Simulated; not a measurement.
Species: the californium ion Cf8+. Configuration: [Rn] 5f4. Method: scalar-relativistic Kohn-Sham, SCAN, spin-unpolarised, spherical densities, finite nucleus; meta-GGA in the generalised Kohn-Sham scheme; Fermi nuclear charge, rms radius 5.84 fm (estimated from 0.836 A^(1/3) + 0.57 fm); computed with a radial shooting solver on a logarithmic mesh with Libxc functionals.

Radial electron density D(r) = 4 pi r^2 rho(r):

```
   r/bohr * D(r) (the largest magnitude, 197, reaches the edge; | marks zero)
 0.001217 |          *
 0.001611 |              *
 0.002148 |                   *
 0.002865 |                         *
 0.003821 |                               *
 0.005097 |                                    *
 0.006798 |                                       *
 0.009067 |                                       *
  0.01209 |                                    *
    0.016 |                                  *
  0.02134 |                                      *
  0.02846 |                                                *
  0.03796 |                                                      *
  0.05063 |                                                 *
  0.06753 |                                           *
  0.09007 |                                                 *
   0.1201 |                                                   *
    0.159 |                                     *
    0.212 |                                  *
   0.2828 |                                      *
   0.3771 |                       *
    0.503 |             *
   0.6709 |           *
   0.8948 |      *
    1.193 |   *
    1.579 | *
    2.106 *
    2.809 *
    3.747 *
```

D(r) has 4 maxima, at r = 0.00748, 0.0386, 0.108, 0.265 bohr, and minima at 0.0156, 0.0681, 0.190 bohr, inside which lie 1.83, 10.75, 30.16 electrons.

Time and hardware: the run behind this took 0.21 s of wall time on one thread (processor not recorded).
